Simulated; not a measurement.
`B[CH2][GeH2][SiH3]` + NH₃ → `B[CH2][GeH2][NH2]` + SiH₄  (cleavage of the Ge–Si bond)

Computed with an electronic-structure code on PBE0-D4/def2-TZVP structures; ΔE is electronic, products minus reactants. CBS: MP2 limit from def2 TZ/QZ plus the TZ coupled-cluster correction, frozen cores. This one scheme is used for every species. DFT in def2-TZVPP. For Ge outer-core shells are correlated without core-valence functions, which leaves a few kJ/mol of doubt a bond. Scalar relativity is left out up to krypton. Each species was taken in one conformer, which may not be the lowest.

CCSD(T)/CBS gives +16.3 kJ/mol.

**Question.** Another level gave +9.2 kJ/mol. Which?
A. PBE0/def2-TZVPP
B. CCSD/def2-TZVPP
C. HF/def2-TZVPP
D. ωB97M-V/def2-TZVPP

**Answer.** B. CCSD/def2-TZVPP 9.2, PBE0 22.9, ωB97M-V 14.1, HF/def2-TZVPP -10.5 kJ/mol.

Largest T1 diagnostic among the species: 0.012.

The D4 term adds +5.6 kJ/mol with B3LYP and +3.2 kJ/mol with PBE0; it sums over pairs of atoms, weighted by their polarisabilities, and B3LYP, whose exchange is more repulsive, gets the larger term. In def2-TZVPP, CCSD(T) changes the Hartree–Fock value by +22.4 kJ/mol (the triples alone add +2.7 kJ/mol) and MP2 changes it by +20.0 kJ/mol. From PBE to PBE0 (25 % exact exchange), in def2-TZVPP and without D4, ΔE moves by −3.2 kJ/mol.

B3LYP here is the variant with VWN-RPA as its local correlation; programs differ in this.

CCSD(T)/CBS has its own doubt, a few kJ/mol and more with outer-core shells, so smaller differences from it don't rank the levels.

Wall-clock times of runs on species here (4 to 13 atoms): B97M-V/def2-TZVPP single point (2 runs), 1.2 to 2 s each on 2 threads; wB97M-V/def2-TZVPP single point (4 runs), 1.9 to 17 s each on 2 to 4 threads; PBE0-D4/def2-TZVP vibrational analysis (2 runs), 7.5 to 9 s each on 2 threads; CCSD(T)/def2-TZVPP single point (4 runs), 1 s to 4.8 min each on 2 to 4 threads. They ran on AMD EPYC 7R13 or Arm Neoverse V1 (where recorded). Some hosts were shared with other jobs. The program was a development build.
